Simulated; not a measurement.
A series of barriers

1,2-elimination: in every member these bonds form or tighten: H–N; these break or loosen: H–S, N–Si. Only the spectator groups change.

Gas-phase electronic energies, without zero-point energy, by CCSD(T) at an estimated basis limit (MP2 extrapolated from triple and quadruple zeta, plus CCSD(T) − MP2 in triple zeta); the program, def2-TZVPP and QZVPP, frozen cores, on PBE0-D4/def2-TZVP structures. Extrapolation: Hartree–Fock as exp(−7.88 √X), correlation as X^−2.97. All energies, in kcal/mol, count from the reactant; the end structure is reached by relaxing down from the saddle. Brackets give SMILES, or, where every atom is bracketed, only which atoms are joined. Steps whose reference was doubtful or whose search ended elsewhere are left out.

| reactants | products | saddle | end structure | saddle by PBE-D4/TZ |
| --- | --- | --- | --- | --- |
| SiNH₅S ([NH2][SiH2][SH]) | SiH₂S ([SiH2][S]) + NH₃, still joined by a dative N–Si bond | 28.82 | 11.56 | 22.51 |
| Si₂NH₇S ([NH2][SiH]([SiH3])[SH]) | Si₂H₄S ([SiH3][SiH][S]) + NH₃, still joined by a dative N–Si bond | 28.01 | 11.30 | 21.65 |
| CH₇NSSi ([CH3][SiH]([NH2])[SH]) | CH₄SSi ([CH3][SiH][S]) + NH₃, still joined by a dative N–Si bond | ? | 11.72 | 21.95 |
| CH₇NSSi ([CH3][NH][SiH2][SH]) | CH₅N ([CH3][NH2]) + SiH₂S ([SiH2][S]), still joined by a dative N–Si bond | 26.55 | 7.18 | 20.58 |

Task: What is the height of the saddle for CH₇NSSi ([CH3][SiH]([NH2])[SH])? (An estimate is asked for; the value comes from the calculation.)

Result: Computed: 28.45 kcal/mol relative to the reactant, between the members at 28.01 and 28.82.

Task: How do the PBE-D4 saddles lie against the coupled-cluster estimate?

Result: All lower, by 5.97 to 6.50 kcal/mol.

T1 diagnostic: at most 0.014.

For scale, one of the runs: CCSD(T)/def2-TZVPP, 255 basis functions, launched by `dft run in.yaml --threads 4 --pin off --events-out ev --progress --plain --max-ram 9574MiB`. Hardware: 4 CPU threads of an Arm Neoverse V1, shared host. Wall time 96 s; peak host memory 5.1 GiB.
